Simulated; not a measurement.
Values are calculated unless marked as measured or tabulated.
Isoelectronic series with 5 electrons, all held in the configuration [He] 2s2 2p1, which need not be the ground one along the series. Code: a radial shooting solver on a logarithmic mesh with Libxc functionals. Model: scalar-relativistic Kohn-Sham, PBEsol, spin-unpolarised, spherical densities, finite nucleus; Fermi nuclear charge, rms radius of each element as measured or else 0.836 A^(1/3) + 0.57 fm. Total energies (hartree) and orbital eigenvalues (hartree):

| ion | E (hartree) | 2p | 2s | 1s |
|---|---|---|---|---|
| B | -24.46973 | -0.13066 | -0.34402 | -6.59831 |
| Al8+ | -203.74931 | -11.19489 | -12.26352 | -66.48984 |
| Sc16+ | -561.43528 | -38.39524 | -40.44255 | -191.2610 |
| Cu24+ | -1101.35834 | -81.84501 | -85.24427 | -382.1993 |
| Rb32+ | -1829.53306 | -141.8009 | -147.3120 | -641.4330 |
| Rh40+ | -2754.45785 | -218.6199 | -227.5729 | -971.9917 |
| I48+ | -3887.62614 | -312.7605 | -327.2980 | -1377.990 |
| Pm56+ | -5244.2940 | -424.7864 | -448.1952 | -1864.907 |
| Tm64+ | -6844.5848 | -555.3733 | -592.5465 | -2439.983 |
| Ir72+ | -8715.3120 | -705.3176 | -763.4288 | -3112.890 |
| At80+ | -10892.5795 | -875.5471 | -965.0468 | -3896.659 |
| Np88+ | -13425.6348 | -1067.136 | -1203.247 | -4809.040 |
| Md96+ | -16384.5453 | -1281.319 | -1486.472 | -5875.279 |
| Mt104+ | -19870.7780 | -1519.515 | -1827.218 | -7131.794 |
| Ts112+ | -24036.8892 | -1783.348 | -2244.635 | -8633.104 |

Cost: 15 timed runs behind this took 0.05 to 0.06 s of wall time each (median 0.05 s), on one thread (processor not recorded).
